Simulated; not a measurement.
Input:

Input:
```yaml
crystal:
  periodic: [false, false, false]
  atoms:
    - {symbol: C, position_ang: [-0.52259556, 1.41380818, -0.54710335]}
    - {symbol: C, position_ang: [-0.47628879, -0.00863254, -0.10906475]}
    - {symbol: C, position_ang: [-1.76113446, -0.73758789, 0.07712034]}
    - {symbol: C, position_ang: [0.73653517, -0.51459163, 0.60259510]}
    - {symbol: N, position_ang: [1.98103512, -0.12297846, -0.06787998]}
    - {symbol: H, position_ang: [0.47082954, 1.78409374, -0.79625337]}
    - {symbol: H, position_ang: [-0.92322001, 2.06075267, 0.25152764]}
    - {symbol: H, position_ang: [-1.18221459, 1.54698921, -1.40901904]}
    - {symbol: H, position_ang: [-1.61418387, -1.81869408, 0.13333524]}
    - {symbol: H, position_ang: [-2.46315045, -0.52641688, -0.73370246]}
    - {symbol: H, position_ang: [-2.26847651, -0.43754736, 1.00949665]}
    - {symbol: H, position_ang: [0.63649361, -1.60091063, 0.74420106]}
    - {symbol: H, position_ang: [0.77768246, -0.08277357, 1.61760298]}
    - {symbol: H, position_ang: [2.05416823, -0.58675710, -0.96638075]}
    - {symbol: H, position_ang: [2.78572766, -0.39586353, 0.48306804]}
basis:
  gaussian:
    orbitals: def2-TZVPD
hamiltonian:
  xc: {name: r2SCAN0}
magnetization: {spin_polarized: true, initial_magnetization: 1}
output: {forces: true}
```

**Question.** Predict the final energy.

**Answer.** -213.07183 Eh (r2SCAN0/def2-TZVPD). The basis has 275 functions.

It need not be the lowest isomer of its formula.
